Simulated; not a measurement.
Reaction (formal exchange of groups at a B–S bond): `CSB(C)C` + CH₃OH → `CB(C)CO` + CH₃SH

Gas-phase electronic energies from the program, PBE0-D4/def2-TZVP geometries. CBS: MP2 limit from def2 TZ/QZ plus the TZ coupled-cluster correction, frozen cores. This one scheme is used for every species. Functionals use def2-TZVPP. B3LYP here is the variant with VWN-RPA as its local correlation; programs differ in this. One conformer a species, not always the lowest.

```tsv
species	B3LYP-D4 energy (Eh)
`CSB(C)C`	-542.93944
CH₃OH	-115.78095
`CB(C)CO`	-219.92823
CH₃SH	-438.75655
```

Question: Work out ΔE.

Answer: ΔE = (-219.92823) + (-438.75655) − (-542.93944) − (-115.78095) = 0.03561 Eh = +93.5 kJ/mol. CCSD(T)/CBS gives +94.9 kJ/mol.

Largest T1 diagnostic among the species: 0.012.

The D4 term adds +4.6 kJ/mol with B3LYP and +2.5 kJ/mol with PBE0; it sums over pairs of atoms, weighted by their polarisabilities, and B3LYP, whose exchange is more repulsive, gets the larger term. In def2-TZVPP, CCSD(T) changes the Hartree–Fock value by +8.3 kJ/mol (the triples alone add +3.4 kJ/mol) and MP2 changes it by +14.8 kJ/mol.

Wall-clock times of runs on species here (6 to 14 atoms): PBE0-D4/def2-TZVPP single point (4 runs), 0.35 to 4.8 s each; CCSD(T)/def2-TZVPP single point (4 runs), 1.4 s to 6.5 min each. They ran on 2 to 4 threads of Arm Neoverse N1 or Intel Xeon 6975P-C (where recorded). Some hosts were shared, so the times are rough. The program was a development build.
